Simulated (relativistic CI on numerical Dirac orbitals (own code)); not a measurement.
One change at a time: Db

Base calculation: Dirac-Coulomb-Breit CI, separate exchange-only KLI orbitals for each configuration, model QED (radiative potential, 1s self-energy scaled to tabulated hydrogen-like ionisation energies), valence Slater integrals scaled by 0.85, P86 correlation energy added to each configuration.

Configuration list (outside the closed core [Rn] 5f14): 6d3 7s2, 6d2 7s2 7p, 6d3 7s 7p, 6d4 7s, 6d5, 6d2 7s2 8s, 6d3 7s 7d, 6d2 7s2 8p, 6d2 7s2 9s, 6d2 7s2 7d, 6d2 7s2 6f, 6d2 7s2 9p, 6d2 7s2 8d, 6d2 7s2 10s, 6d2 7s2 7f, 6d2 7s2 10p, 6d4 7p, 6d2 7s2 5g, 6d2 7s2 9d, 6d2 7s2 10d, 6d3 7s 8s, 6d 7s2 7p 7d, 6d 7s2 7p2, 7s2 7p3, 6d 7s 7p3, 7s2 7p2 8s, 6d 7s 7p2 7d, 7s2 7p2 8p, 6d3 7p2, 6d2 7p3, 6d2 7p2 8s, 6d2 7p2 8p, 6d2 7s 7p2, 6d 7s 7p2 8s, 6d2 7p2 7d, 6d 7s 7p2 8p, 6d 7s2 7d2, 7s2 7p 7d2, 6d 7s 7p 7d2, 7s2 7d2 8s, 6d 7s 7d3, 7s2 7d2 8p. Double excitations out of closed p, d and f shells are left out; levels of such configurations are missing from the list, as are those of other unlisted configurations, and high levels can miss mixing partners. These lack a partner that the ground configuration has and come out too high: 6d2 7s2 9s, 6d2 7s2 6f, 6d2 7s2 9p, 6d2 7s2 8d, 6d2 7s2 10s.

Variants: (1) valence Slater integrals scaled by 0.75; (2) no correlation estimate; (3) Breit term removed; (4) only the first 3 configurations. Shifts of the energy above 6d3 7s2 4F_3/2, in cm⁻¹, for the lowest level and the first level of each name with at least 55 % of one term (blank where a level changes its place among those of its configuration and J or its character, or is not in the variant):

```
             Level     Base     Δ(1)     Δ(2)    Δ(3)     Δ(4)
    6d3 7s2 4F_3/2      0.0      0.0      0.0     0.0      0.0
    6d3 7s2 4F_5/2   3453.2    +20.7    +57.6  +161.5   -576.3
    6d3 7s2 4F_7/2   6229.3   -113.0    +67.5  +233.9   -648.3
    6d3 7s2 4P_1/2   6979.6   -140.5   +134.2  +163.2  +1990.0
    6d3 7s2 4P_5/2  11199.0   -297.1   +119.5  +310.6  +2252.3
    6d3 7s2 2G_7/2  12064.9   -553.2    +97.4  +298.8   -339.0
6d2 7s2 7p 4G°_7/2  12455.9   +163.9  -2209.0   +19.4  -4674.6
    6d3 7s2 2P_1/2  14209.9   -490.4    +13.1  +326.0  +1397.1
    6d3 7s2 2D_5/2  15572.4   -505.2   +154.1  +380.7  +2821.4
     6d4 7s 6D_1/2  18310.1   +551.2   +523.6  +178.5         
   6d3 7s2 2H_11/2  18539.0  -1189.8   +121.2  +374.1  -1879.1
    6d3 7s2 2F_5/2  18938.7  -1130.6    +18.1  +302.4  +2697.7
     6d4 7s 6D_3/2  19366.9   +877.7   +403.6  +266.3         
    6d3 7s2 2F_7/2  19878.0  -1071.7   +123.2  +367.6  +1906.7
```

For a near-neutral ion this model can misplace configurations by up to about 10,000 cm⁻¹ (more where the count of f electrons changes) and terms by 10 to 25 % of their spread. Rates follow the energies as ν³ (E1, M1) or ν⁵ (E2), so they and the lifetimes can be off by large factors. The fine structure of a lone outer electron comes out too small, for d and f at times inverted, and misplaced configurations move strength between like terms.

Ionisation energy from the two ground configurations alone: base 6.738 eV; valence Slater integrals scaled by 0.75 6.69 eV; no correlation estimate 5.721 eV. The NIST ASD value (theoretical) is 6.8 eV.

LS names give the leading component of a level, which can be under half, so a name can repeat, a term be missing and a line seem to break the LS rules.

Cost: 5 timed runs behind this took 0.56 to 11 s of wall time each (median 11 s), on one thread of Arm Neoverse V2. The hosts were shared with other jobs, which can slow a run.
